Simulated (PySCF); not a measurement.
C₂H₆OZn, charge -1, doublet, at a GFN2-xTB geometry (such geometries of metal compounds can be far from the true shape) (a state made from the parent by changing its charge; the spin is typed, not shown lowest).

Input for PySCF:
```python
from pyscf import gto, scf, dft, solvent

mol = gto.M(
    atom='''
Zn    0.726437    0.442213    0.086821
C    -0.388138   -1.228025   -1.171919
C    -1.876440   -0.931604   -1.243829
H    -0.242832   -2.180588   -0.643062
H    -0.003578   -1.382644   -2.194189
H    -2.066228   -0.025364   -1.826130
H    -2.276713   -0.773585   -0.243093
H    -2.468676   -1.743422   -1.711321
O    -0.151809    0.580677    1.974530
H     0.066855    1.151561    2.711398
''',
    basis='6-31g',
    charge=-1,
    spin=1,
    verbose=4,
)

mf = dft.UKS(mol)
mf.xc = 'pbe0'
mf = mf.PCM()
mf.with_solvent.method = 'IEF-PCM'
mf.with_solvent.eps = 7.4257
mf.with_solvent.lebedev_order = 11
mf.kernel()
```

**Question.** What does this run give for the HOMO energy, <S^2>, number of basis functions, total energy, nuclear repulsion energy, Mulliken (on the basis functions themselves) charges in atom order?

**Answer.** 
```
Item                                                                                                                                                        Result
------------------------------------------------------------------  ----------------------------------------------------------------------------------------------
HOMO energy                                                                                                                                               -2.43 eV
<S^2>                                                                                                                                                        0.756
number of basis functions                                                                                                                                       66
total energy                                                                                                                                         -1933.6784 Eh
nuclear repulsion energy                                                                                                                               221.7792 Eh
Mulliken (on the basis functions themselves) charges in atom order  Zn1 -0.01, C2 -0.51, C3 -0.52, H4 0.11, H5 0.10, H6 0.15, H7 0.16, H8 0.12, O9 -0.93, H10 0.32
```

These values belong to the state on which the SCF converged, which isn't shown to be the lowest.

**Question.** Roughly what does it cost on one core?

**Answer.** about 29 core-seconds (a rough figure).
